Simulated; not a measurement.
Reactions of `NC(N)S`.

Isolated molecules relaxed with PBE0-D4/def2-TZVP; ΔE leaves out vibrations. CBS: MP2 limit from def2 TZ/QZ plus the TZ coupled-cluster correction, frozen cores. This one scheme is used for every species, atoms too. DFT in def2-TZVPP. Open shells (•) are unrestricted, without spin–orbit coupling. Spin–orbit coupling would lower the free atoms: a little for C, S. One conformer a species, not always the lowest.

```csv
reaction,CCSD(T)/CBS(def2) (eV)
`NC(N)S` + H₂ → `NCS` + NH₃,-0.67
`NC(N)S` + CH₄ → `CC(N)N` + H₂S,-0.04
`NC(N)S` + `BN` → `NBC(N)S` + NH₃,-0.47
`NC(N)S` + CH₃OH → `COC(N)N` + H₂S,-0.16
`NC(N)S` → C• + 6 H• + 2 N• + S•,35.27
`NC(N)S` + `BO` → `BOC(N)S` + NH₃,?
`NC(N)S` + H–F → `NC(F)S` + NH₃,?
```

Question: Fill in the missing values. (Best estimate.)

Answer: the program gave: `NC(N)S` + `BO` → `BOC(N)S` + NH₃: +0.03 eV; `NC(N)S` + H–F → `NC(F)S` + NH₃: +0.10 eV.

Largest T1 diagnostic: 0.014, for `BO`.

Wall times of runs on species here: PBE0-D4/def2-TZVP vibrational analysis (13 runs), 0.15 s to 3.5 min each. They ran on 2 to 4 threads of various AMD EPYC, Arm Neoverse and Intel Xeon processors (where recorded). Some shared hosts; development build.
